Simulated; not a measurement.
Polarisabilities and homonuclear dispersion coefficients (atomic units). Calculated with a radial shooting solver on a logarithmic mesh with Libxc functionals: scalar-relativistic Kohn-Sham, exchange-only LDA, spin-unpolarised, spherical densities, finite nucleus; Fermi nuclear charge, rms radius of each element as measured or else 0.836 A^(1/3) + 0.57 fm. Response by self-consistent Sternheimer equations with the Hartree and adiabatic exchange-only LDA kernel, the relativistic mass of each level held fixed and spin-orbit coupling left out. For heavy and open-shell atoms this level of theory can miss by tens of per cent. "Uncoupled" leaves out the induced potential. Quadrupole and octupole values are given only where no p, d or f shell is open.

| species | configuration | alpha1 (bohr^3) | alpha1, uncoupled | alpha2 (bohr^5) | alpha3 (bohr^7) | C6 | C8 | recommended alpha1 |
|---|---|---|---|---|---|---|---|---|
| Te | [Kr] 4d10 5s2 5p4 | 45.42 | 72.41 | - | - | 510.3 | - | 38 +/- 4 |
| Ba+ | [Xe] 6s1 | 112.2 | 166.9 | 3682 | 42290 | 1177 | 122300 | - |
| S+ | [Ne] 3s2 3p3 | 11.86 | 19.02 | - | - | 60.08 | - | - |
| Cm | [Rn] 5f7 6d1 7s2 | 167.3 | 349.5 | - | - | 2322 | - | 144 +/- 25 |
| Db3+ | [Rn] 5f14 6d2 | 10.84 | 17.48 | - | - | 69.40 | - | - |
| Xe2+ | [Kr] 4d10 5s2 5p4 | 13.11 | 22.15 | - | - | 95.06 | - | - |
| Tc+ | [Kr] 4d5 5s1 | 35.89 | 62.13 | - | - | 272.7 | - | - |
| Sc3+ | [Ar] | 2.189 | 3.479 | 3.739 | 13.51 | 5.837 | 58.31 | - |

Recommended values: Schwerdtfeger and Nagle, table of static dipole polarisabilities (2023 update), measured or computed.

Beside tabulated values, note that spin-unpolarised runs miss the spin-polarisation part of the exchange energy of open shells.

Time and hardware: 8 timed runs behind this took 0.2 to 4.6 s of wall time each (median 0.62 s), on one thread (processor not recorded).
